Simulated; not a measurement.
The numbers below are computed, except where a source is named.
Correlation energies from several functionals, in hartree. Species: Hf31+ [Kr] 4d5; Rg [Rn] 5f14 6d10 7s1. Code: a radial shooting solver on a logarithmic mesh with Libxc functionals. Model: non-relativistic Kohn-Sham, LDA (Slater exchange, Perdew-Wang correlation), spin-polarised, spherical densities, point nucleus. Every spin shell is full or empty, so the densities are truly spherical. Functionals are evaluated on that one density, not self-consistently.

functional,Hf31+,Rg
PW92,-4.7985,-12.087
VWN5,-4.8167,-12.133
Chachiyo,-4.7488,-11.967
LYP,-2.2710,-6.1987
PW91,-2.6933,-7.8476
AM05,-4.4842,-11.469
TPSS,-2.4278,-7.3415
revTPSS,-2.4452,-7.3920
B95,-3.2956,-9.1893
Tao-Mo,-2.3493,-7.2203

Cost: of two timed runs behind this, the shorter took 0.25 s of wall time and the longer 0.53 s, on one thread (processor not recorded).
